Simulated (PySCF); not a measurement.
Several structures and their simulated spectra, in scrambled order.

A. SMILES C=C(OCC)C(N)=O
B. `CC#C[Si@@](N)(P)[SiH2]P`
C. spiropentane (SMILES C1CC12CC2)
D. `C=C1C[C@@H]1C`

Spectrum 1. $^{1}$H NMR (400 MHz, computed): δ 5.85 (td, J = 3.1, 2.1 Hz, 1H), 5.78 (q, J = 2.5 Hz, 1H), 1.43 (m, 1H), 1.21 (m, 1H), 1.18 (d, J = 6.6 Hz, 3H), 0.62 (m, 1H). $^{13}$C{$^{1}$H} NMR (computed): δ 146.2 (C), 109.3 (CH2), 20.6 (CH3), 14.0 (CH), 12.1 (CH2).

Spectrum 2. $^{1}$H NMR (400 MHz, computed): δ 0.82 (s, 8H). $^{13}$C{$^{1}$H} NMR (computed): δ 10.1 (C), 9.7 (CH2).

Spectrum 3. $^{1}$H NMR (400 MHz, computed): δ 6.17 (br, 1H), 5.80 (br s, 1H), 4.54 (br, 1H), 4.46 (br s, 1H), 3.81 (q, 2H), 1.47 (t, 3H). $^{13}$C{$^{1}$H} NMR (computed): δ 162.9 (C), 161.1 (C), 95.7 (CH2), 66.2 (CH2), 17.4 (CH3).

Spectrum 4. $^{1}$H NMR (400 MHz, computed): δ 4.15 (m, 1H), 3.81 (m, 1H), 2.05 (s, 3H), 1.47 (m, 2H), 1.19 (m, 2H), 0.69 (br s, 2H). $^{13}$C{$^{1}$H} NMR (computed): δ 113.4 (C), 91.7 (C), 5.9 (CH3).

- spin–spin couplings from B3LYP/pcJ-1 (spin–dipole term left out of most H,H and C,H couplings)
- shieldings: GIAO PBE0/pcSseg-1
- geometry: GFN2-xTB
- run in PySCF 2.14.0 with density-fitted response routines
- no relativistic terms, averaged over atoms made equivalent by symmetry, fast rotation or ring inversion, single conformer, no solvent

Chemical shifts δ = σref − σ; $^{1}$H (σ = 31.72 ppm), $^{13}$C (σ = 186.93 ppm) against TMS, all at this level. Multiplet labels drop J under 1 Hz and among equivalent protons, and merge close values. Unscaled 3J(H,H) run several per cent high. Splittings of carbon signals by F and P are missing where no couplings were computed. Where no couplings were computed, multiplicities follow the n + 1 count of equivalent neighbours, and m marks all less simple cases (inequivalent or close neighbours, rings, F or P nearby). Acid and N–H amide carbonyl carbons lie up to 10 ppm further downfield in solution (hydrogen bonding). Shifts are as computed. Against solution values, carbons near 30 ppm lie about +3 ppm off and those near 130 ppm about +5 ppm. Of 1211 compounds with measured shifts, 218 miss one by over three times the rms of a fit or turn the order of signals round; such compounds aren't used in these exercises. Groups on amide-type nitrogens are kept apart (slow C–N rotation). OH and NH positions are gas-phase values without hydrogen bonding to other molecules.

Problem. Which spectrum belongs to which compound?

Solution. 1–D, 2–C, 3–A, 4–B.

- Spectrum 1 (D): 5 $^{13}$C signals; δC 146.2 is a fully substituted alkene carbon; δC 109.3 is a terminal =CH2 carbon.
- Spectrum 2 (C): 2 $^{13}$C signals; δC 10.1 is a three-membered-ring carbon; δC 9.7 is a three-membered-ring carbon.
- Spectrum 3 (A): 5 $^{13}$C signals; δC 162.9 is an amide carbonyl carbon; δC 161.1 is an alkene carbon bearing oxygen.
- Spectrum 4 (B): 3 $^{13}$C signals; δC 91.7 is an alkyne carbon; δC 5.9 is a propargylic methyl carbon.

Wall times: B3LYP/pcJ-1 indirect spin-spin coupling (2 runs, 13 atoms), 20 to 21 s each; PBE0/pcSseg-1 NMR shielding (3 runs, 13 to 19 atoms), 9.6 to 83 s each. They ran on one thread of Arm Neoverse N1 or Arm Neoverse V2 (where recorded). Each time covers all that its run computed. Some hosts were shared, so the times are rough.
